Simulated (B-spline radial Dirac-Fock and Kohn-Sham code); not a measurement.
The computed values come from an atomic code on a B-spline grid: a relativistic central-field model (Hartree-Slater potential of the initial state, Latter tail, multipole expansion of the photon field, Dirac-Fock thresholds). Kinetic energies are from the vacuum level. Open shells are spread statistically over j, without multiplet splitting. Without correlation, outer binding energies are uncertain by a few eV, most for open f shells.

Question: A free atom or ion in its tabulated ground configuration is ionised with 2000 eV photons and gives these photoelectron lines. Identify it and assign the lines.

| kinetic energy (eV) | relative cross section |
| --- | --- |
| 871.3 | 49.5 |
| 1012.2 | 52.1 |
| 1029.3 | 100.0 |
| 1779.6 | 8.3 |
| 1825.6 | 6.0 |
| 1828.0 | 11.6 |
| 1896.6 | 0.72 |
| 1896.9 | 1.1 |

Answer: Ni⁵⁺, [Ar] 3d5. Binding energies are hν less the kinetic energy: 2s 1128.7 eV, 2p1/2 987.8 eV, 2p3/2 970.7 eV, 3s 220.4 eV, 3p1/2 174.4 eV, 3p3/2 172.0 eV, 3d3/2 103.4 eV, 3d5/2 103.1 eV.

Question: A free atom or ion in its tabulated ground configuration is ionised with Cr Kα (5414.7 eV) photons and gives these photoelectron lines. Identify it and assign the lines.

| kinetic energy (eV) | relative cross section |
| --- | --- |
| 1310.6 | 100.0 |
| 4650.8 | 7.5 |
| 4704.2 | 0.70 |
| 4707.7 | 1.3 |

Answer: K¹²⁺, [He] 2s2 2p3. Binding energies are hν less the kinetic energy: 1s 4104.1 eV, 2s 763.9 eV, 2p1/2 710.5 eV, 2p3/2 707.0 eV.

Question: A free atom or ion in its tabulated ground configuration is ionised with 6000 eV photons and gives these photoelectron lines. Identify it and assign the lines.

```tsv
kinetic energy (eV)	relative cross section
664.0	100.0
4869.4	8.1
4905.0	0.29
4911.1	0.55
```

Answer: Sc¹⁶⁺, [He] 2s2 2p1. Binding energies are hν less the kinetic energy: 1s 5336.0 eV, 2s 1130.6 eV, 2p1/2 1095.0 eV, 2p3/2 1088.9 eV.

Question: A free atom or ion in its tabulated ground configuration is ionised with 763 eV photons and gives these photoelectron lines. Identify it and assign the lines.

| kinetic energy (eV) | relative cross section |
| --- | --- |
| 322.1 | 75.5 |
| 334.3 | 100.0 |
| 403.1 | 1.4 |
| 473.8 | 0.97 |
| 536.3 | 4.6 |
| 642.6 | 4.1 |
| 652.0 | 6.5 |
| 729.2 | 0.21 |
| 739.4 | 0.76 |
| 758.1 | 0.030 |
| 758.3 | 2.4 |
| 759.3 | 3.0 |

Answer: Pu, [Rn] 5f6 7s2. Binding energies are hν less the kinetic energy: 4f5/2 440.9 eV, 4f7/2 428.7 eV, 5s 359.9 eV, 5p1/2 289.2 eV, 5p3/2 226.7 eV, 5d3/2 120.4 eV, 5d5/2 111.0 eV, 6p1/2 33.82 eV, 6p3/2 23.64 eV, 7s 4.93 eV, 5f5/2 4.67 eV, 5f7/2 3.67 eV.

Question: A free atom or ion in its tabulated ground configuration is ionised with 3530 eV photons and gives these photoelectron lines. Identify it and assign the lines.

| kinetic energy (eV) | relative cross section |
| --- | --- |
| 595.6 | 35.8 |
| 841.4 | 53.8 |
| 946.3 | 100.0 |
| 2960.8 | 7.3 |
| 3054.8 | 6.8 |
| 3072.6 | 12.6 |
| 3238.5 | 3.2 |
| 3241.7 | 4.6 |
| 3404.7 | 1.3 |
| 3435.1 | 1.0 |
| 3437.8 | 1.9 |
| 3477.5 | 0.070 |
| 3477.8 | 0.099 |

Answer: Mo⁴⁺, [Kr] 4d2. Binding energies are hν less the kinetic energy: 2s 2934.4 eV, 2p1/2 2688.6 eV, 2p3/2 2583.7 eV, 3s 569.2 eV, 3p1/2 475.2 eV, 3p3/2 457.4 eV, 3d3/2 291.5 eV, 3d5/2 288.3 eV, 4s 125.3 eV, 4p1/2 94.88 eV, 4p3/2 92.19 eV, 4d3/2 52.52 eV, 4d5/2 52.24 eV.

Time and hardware: of two of the runs behind this, the shorter needed 3.1 s of wall time and the longer 9.9 s, on one thread of Arm Neoverse V1 or Arm Neoverse V2. The hosts were shared with other jobs.
